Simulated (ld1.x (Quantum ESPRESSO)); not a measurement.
## Building the PAW potential for Fe (Z = 26) (LDA (PZ), scalar-relativistic).

ld1.x (Quantum ESPRESSO) 7.5 was run on this input:

```
&input
   title='Fe', zed=26., rel=1, dft='PZ', iswitch=3,
   config='[Ar] 3d7 4s1 4p0',
   nld=3, rlderiv=1.40, eminld=-9.0, emaxld=5.0, deld=0.04
 /
 &inputp
   pseudotype=3, lpaw=.true., tm=.true., lloc=-2, rcloc=1.15,
   nlcc=.false.,
   which_augfun='BESSEL', rmatch_augfun=0.85,
   file_pseudopw='Fe.UPF', file_wfcaegen='ae.wfc', file_wfcncgen='nc.wfc', file_beta='beta', file_chi='chi', file_wfcusgen='us.wfc'
 /
6
3S  1  0   2.00   0.00  1.10  1.30  0.0
4S  2  0   1.00   0.00  1.10  1.30  0.0
3P  2  1   6.00   0.00  1.20  1.30  0.0
4P  3  1   0.00   0.00  1.20  1.30  0.0
3D  3  2   7.00   0.00  0.90  1.20  0.0
3D  3  2   0.00   0.10  0.90  1.20  0.0
 &test
   configts(1)='3s2 3p6 3d7 4s1 4p0'
 /
```

Command:

```bash
ld1.x < Fe.in > Fe.out
```

The program printed (shortened: banner, matrices, multipoles, cross overlaps and the repeated all-electron block are left out):

```
Program LD1 v.7.5
     --------------------------- All-electron run ----------------------------

     Fe
     scalar relativistic calculation

     atomic number is 26.00
     dft =PZ   lsd =0 sic =0 latt =0  beta=0.20 tr2=1.0E-14
     Exchange-correlation= PZ
                           (   1   1   0   0   0   0   0)
     mesh =1191 r(mesh) = 101.18024 a.u. xmin = -7.00 dx = 0.01250
     1 Ry =  13.60569312 eV, c = 137.03599908

     n l     nl                  e(Ry)          e(Ha)          e(eV)
     1 0     1S 1( 2.00)      -512.9343      -256.4671     -6978.8264
     2 0     2S 1( 2.00)       -59.7439       -29.8719      -812.8566
     2 1     2P 1( 6.00)       -50.9357       -25.4679      -693.0156
     3 0     3S 1( 2.00)        -6.5412        -3.2706       -88.9974
     3 1     3P 1( 6.00)        -4.0824        -2.0412       -55.5437
     3 2     3D 1( 7.00)        -0.2986        -0.1493        -4.0632
     4 0     4S 1( 1.00)        -0.3290        -0.1645        -4.4760
     4 1     4P 1( 0.00)        -0.0709        -0.0354        -0.9644

     final scf error:  4.4E-15 reached in  30 iterations

     Etot =   -2540.431354 Ry,   -1270.215677 Ha,  -34564.329409 eV

     Ekin =    2569.584048 Ry,    1284.792024 Ha,   34960.972012 eV
     Encl =   -6087.213521 Ry,   -3043.606760 Ha,  -82820.759135 eV
     Eh   =    1084.063107 Ry,     542.031554 Ha,   14749.429964 eV
     Exc  =    -106.864989 Ry,     -53.432495 Ha,   -1453.972251 eV

     normalization and overlap integrals

     s(1S/1S) =  1.000000  <r> =   0.0586  <r2> =    0.0046  r(max) =   0.0385
     s(2S/2S) =  1.000000  <r> =   0.2675  <r2> =    0.0845  r(max) =   0.2241
     s(2P/2P) =  1.000000  <r> =   0.2358  <r2> =    0.0683  r(max) =   0.1790
     s(3S/3S) =  1.000000  <r> =   0.8159  <r2> =    0.7703  r(max) =   0.6990
     s(3P/3P) =  1.000000  <r> =   0.8658  <r2> =    0.8879  r(max) =   0.7167
     s(3D/3D) =  1.000000  <r> =   1.2726  <r2> =    2.3222  r(max) =   0.7167
     s(4S/4S) =  1.000000  <r> =   3.1630  <r2> =   11.7223  r(max) =   2.5015
     s(4P/4P) =  1.000000  <r> =   4.9134  <r2> =   29.3364  r(max) =   3.6855

     ------------------------ End of All-electron run ------------------------

     --------------------- Generating PAW atomic setup --------------------

      Generating local potential from pseudized AE potential:
      Matching radius rcloc =   1.1500
      Enforcing V''(0)=0 (lloc=-2)

      Local pseudo, rcloc= 1.152 Estimated cut-off energy=    23.93 Ry

      Computing core charge for PAW:

       r > 0.39 : true rho core
       r < 0.39 : rho core = a sin(br)/r    a=  47.26  b=   6.70

      Integrated core pseudo-charge :   3.75
      Wfc-us  3S rcutus= 1.306  Estimated cut-off energy=    31.41 Ry
      Wfc-us  4S rcutus= 1.306  Estimated cut-off energy=    63.49 Ry
      Wfc-us  3P rcutus= 1.306  Estimated cut-off energy=    48.64 Ry
      Wfc-us  4P rcutus= 1.306  Estimated cut-off energy=    87.39 Ry
      Wfc-us  3D rcutus= 1.212  Estimated cut-off energy=    77.67 Ry
      Wfc-us  3D rcutus= 1.212  Estimated cut-off energy=    79.50 Ry

     Required augmentation: BESSEL   radius:    0.850000
     Suggested rho cutoff for augmentation: 136.21 Ry

     Estimated PAW energy = -324.071675 Ryd

     ------------------- End of pseudopotential generation -------------------

     Computing logarithmic derivative in   1.39888
     Computing logarithmic derivative in   1.39888
     Computing the partial wave expansion
     R is outside the sphere for l=    0 j= 0.00
     R is outside the sphere for l=    0 j= 0.00
     R is outside the sphere for l=    1 j= 0.00
     R is outside the sphere for l=    1 j= 0.00
     R is outside the sphere for l=    2 j= 0.00
     R is outside the sphere for l=    2 j= 0.00

     ---------------------- Testing the pseudopotential ----------------------

     Fe
     scalar relativistic calculation

     atomic number is 26.00   valence charge is 16.00
     dft = SLA  PZ   NOGX NOGC   lsd =0 sic =0 latt =0  beta=0.20 tr2=1.0E-14
     mesh =1191 r(mesh) = 101.18024 xmin = -7.00 dx = 0.01250

     n l     nl             e AE (Ry)        e PS (Ry)    De AE-PS (Ry)
     1 0     3S   1( 2.00)       -6.54119       -6.54122        0.00003
     2 1     3P   1( 6.00)       -4.08239       -4.08240        0.00001
     3 2     3D   1( 7.00)       -0.29864       -0.29865        0.00001
     2 0     4S   1( 1.00)       -0.32898       -0.32899        0.00001
     3 1     4P   1( 0.00)       -0.07088       -0.07089        0.00001

     eps = 6.6E-15  iter =  9

     Etot =   -2540.431354 Ry,   -1270.215677 Ha,  -34564.329409 eV
     Etotps =  -324.071613 Ry,    -162.035806 Ha,   -4409.218914 eV

     Ekin =     281.010705 Ry,     140.505352 Ha,    3823.345412 eV
     Encl =    -713.665679 Ry,    -356.832839 Ha,   -9709.916218 eV
     Ehrt =     215.448369 Ry,     107.724185 Ha,    2931.324393 eV
     Ecxc =    -106.865008 Ry,     -53.432504 Ha,   -1453.972500 eV

     ---------------------- End of pseudopotential test ----------------------
```

Generation and configuration tests took about 2.3 s on one core of a shared server CPU.
